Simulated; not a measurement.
The protactinium ion Pa2+, 89 electrons, occupied as [Rn] 5f2 6d1. Method: Dirac Kohn-Sham, PBE, spin-unpolarised, spherical densities, point nucleus; open shells fill j = l - 1/2 first; computed with a radial shooting solver on a logarithmic mesh with Libxc functionals.

Radial electron density D(r) = 4 pi r^2 rho(r):

r (bohr)   D(r) (e/bohr)
0.0005497          9.759
0.000751           14.99
0.001018           22.48
0.001391           33.45
0.0019             48.56
0.002575           67.57
0.003517           90.64
0.004805           114.4
0.006564           133.1
0.008897           140.4
0.01215            134.4
0.0166             124.1
0.0225             128.4
0.03074            155.1
0.042              175.7
0.05692            159.2
0.07776            141.7
0.1062             165.2
0.1451             153.5
0.1967             106.2
0.2687             118.1
0.3671             102.0
0.4975             51.26
0.6797             37.35
0.9286             24.71
1.258              12.96
1.719              7.985
2.349              3.450
3.209             0.8397
4.349             0.1428
5.941            0.01405
8.117          0.0004774

D(r) has 4 maxima, at r = 0.00897, 0.0427, 0.119, 0.296 bohr, and minima at 0.0183, 0.0753, 0.211 bohr, inside which lie 2.06, 10.89, 30.06 electrons.

The calculation behind this took 0.31 s (wall time) on one thread (processor not recorded).
